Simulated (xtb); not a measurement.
The aim was a calculation of dimethyl selenide (C₂H₆Se), singlet, geometry from GFN2-xTB, atoms displaced at random by about 0.06 Å a coordinate with xtb 6.7.1 with GFN2-xTB.

xtb was given this input:
```
$ xtb mol.xyz --gfn 2 --chrg 0 --uhf 0 --ohess --iterations 3 --json

# file mol.xyz
9

C      1.33780581    -0.41557855     0.79631854
Se     0.07011061     0.15416424    -0.33818896
C     -1.51655985    -0.26888869     0.66820019
H      1.34905117    -1.38608350     1.09857676
H      2.23049748    -0.18235392     0.33507165
H      1.37520693     0.28329781     1.65650029
H     -1.39984738    -1.40921090     0.94005732
H     -2.41324654    -0.03784841     0.26561936
H     -1.42948038     0.45607366     1.58114637
```

The log (banner, timings and long lists left out):

```
          :  Broyden damping             0.4000000          :
          :  net charge                          0          :
          :  unpaired electrons                  0          :
          ...................................................

 iter      E             dE          RMSdq      gap      omega  full diag
   1    -10.5720092 -0.105720E+02  0.522E+00    5.41       0.0  T
   2    -10.6039607 -0.319515E-01  0.377E+00    4.93       1.0  T
   3    -10.6048035 -0.842781E-03  0.151E+00    4.92       1.0  T

   *** convergence criteria cannot be satisfied within 3 iterations ***

         #    Occupation            Energy/Eh            Energy/eV
      -------------------------------------------------------------
         1        2.0000           -0.7458383             -20.2953
       ...           ...                  ...                  ...
         4        2.0000           -0.5140810             -13.9889
         5        2.0000           -0.5037263             -13.7071
         6        2.0000           -0.4939523             -13.4411
         7        2.0000           -0.4847373             -13.1904
         8        2.0000           -0.4644188             -12.6375
ERROR STOP

Error termination. Backtrace:
         9        2.0000           -0.4290180             -11.6742
        10        2.0000           -0.3550088              -9.6603 (HOMO)
        11                         -0.1741222              -4.7381 (LUMO)
        12                         -0.1098117              -2.9881
        13                          0.0201217               0.5475
        14                          0.0440073               1.1975
        15                          0.0695590               1.8928
       ...                                ...                  ...
        23                          0.8466192              23.0377
      -------------------------------------------------------------
                  HL-Gap            0.1808866 Eh            4.9222 eV
             Fermi-level           -0.2645655 Eh           -7.1992 eV

########################################################################
[ERROR] Program stopped due to fatal error
-3- Single point calculation terminated
-2- xtb_calculator_singlepoint: Electronic structure method terminated
-1- scf: Self consistent charge iterator did not converge
########################################################################

abnormal termination of xtb
```

Question: Why isn't this the intended calculation, and what should change?

Answer: --iterations 3 is too few SCF cycles. The run doesn't converge: `-1- scf: Self consistent charge iterator did not converge`. Mend: leave the default.
```diff
-$ xtb mol.xyz --gfn 2 --chrg 0 --uhf 0 --ohess --iterations 3 --json
+$ xtb mol.xyz --gfn 2 --chrg 0 --uhf 0 --ohess --json
```
The mended run converges, and --ohess relaxes the displaced geometry to a minimum with a total energy of -10.49858 Eh. The E column of the SCF iterations is the electronic energy alone, without the repulsion term; at the relaxed geometry that is -10.60519 Eh.
